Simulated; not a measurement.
Values are calculated unless marked as measured or tabulated.
In III, 47 electrons, occupied as [Kr] 4d10 5s1.

Code: a radial shooting solver on a logarithmic mesh with Libxc functionals. Model: non-relativistic Kohn-Sham, PBE, spin-polarised, spherical densities, point nucleus; open shells are filled with parallel spins first (spin-orbit coupling, left out, can overturn this in heavy ions); relativity is left out, which matters for an element this heavy.

Energy parts (hartree):
| part | energy |
|---|---|
| total | -5741.22379 |
| kinetic | 5738.95232 |
| electron-nucleus | -13628.65240 |
| Hartree | 2303.71860 |
| exchange-correlation | -155.24230 |

Orbitals (lengths in bohr, moments of r in powers of bohr):
orbital  occ.  eigenvalue (hartree)     <r^2>      <r^4>
1s up       1             -985.4351  0.001290  4.209e-06
1s down     1             -985.4339  0.001290  4.209e-06
2s up       1             -144.8586   0.02119  0.0007632
2s down     1             -144.8582   0.02119  0.0007632
2p up       3             -135.3248   0.01598  0.0005012
2p down     3             -135.3243   0.01598  0.0005012
3s up       1             -27.91235    0.1493    0.03393
3s down     1             -27.91131    0.1493    0.03393
3p up       3             -24.01011    0.1444    0.03325
3p down     3             -24.00908    0.1444    0.03324
3d up       5             -16.78126    0.1248    0.02878
3d down     5             -16.78045    0.1248    0.02878
4s up       1              -4.72396    0.8742      1.144
4s down     1              -4.72153    0.8729      1.139
4p up       3              -3.45130     1.000      1.565
4p down     3              -3.44794    0.9973      1.551
4d up       5              -1.37696     1.601      4.770
4d down     5              -1.36762     1.574      4.580
5s up       1              -0.84972     6.601      65.43
5s down     0              -0.81070     6.543      64.18

The highest occupied level is 5s up at -23.122 eV. Spin moment in Bohr magnetons: 1. The density falls to 0.001 e/bohr^3 at r = 3.61 bohr.

The calculation behind this took 0.16 s of wall time on one thread (processor not recorded).
